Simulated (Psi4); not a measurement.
Interaction energy of ClF ··· C6H6 (SMILES FCl and c1ccccc1). Monomers: optimised at B3LYP-D3(BJ) (def2-TZVP), held rigid. Orientation: a higher rigid-body minimum at GFN2-xTB. The monomers approach along the line of their centres of mass (distance R); nothing else relaxes.

Geometry at R = 3.28 Å (first 2 atoms: monomer A):
```
14

F      0.8205     0.0000     0.0000
Cl    -0.8205     0.0000     0.0000
C     -2.4808    -1.3649     2.7447
C     -2.1994    -0.0797     3.1947
C     -0.8843     0.2972     3.4431
C      0.1499    -0.6103     3.2418
C     -0.1317    -1.8954     2.7918
C     -1.4468    -2.2725     2.5434
H     -3.5045    -1.6588     2.5513
H     -3.0041     0.6272     3.3516
H     -0.6653     1.2978     3.7934
H      1.1736    -0.3163     3.4353
H      0.6729    -2.6023     2.6349
H     -1.6657    -3.2731     2.1931
```

Level of theory: SAPT0/jun-cc-pVDZ, frozen core in Psi4.

Components in kcal/mol:

```
R / Å  electrostatics  exchange  induction  dispersion  total
-----  --------------  --------  ---------  ----------  -----
2.70           -17.33     40.64      -3.59       -9.73  10.00
2.90            -9.96     22.74      -2.14       -6.90   3.74
3.10            -5.72     12.58      -1.28       -4.93   0.66
3.28            -3.47      7.32      -0.80       -3.66  -0.61
3.45            -2.16      4.36      -0.51       -2.78  -1.10
3.66            -1.22      2.29      -0.30       -2.00  -1.23
3.99            -0.53      0.83      -0.13       -1.22  -1.05
4.27            -0.30      0.35      -0.07       -0.82  -0.84
4.82            -0.14      0.06      -0.03       -0.40  -0.50
5.52            -0.09      0.01      -0.01       -0.17  -0.27
6.48            -0.06      0.00       0.00       -0.07  -0.13
7.77            -0.04      0.00       0.00       -0.02  -0.06
```
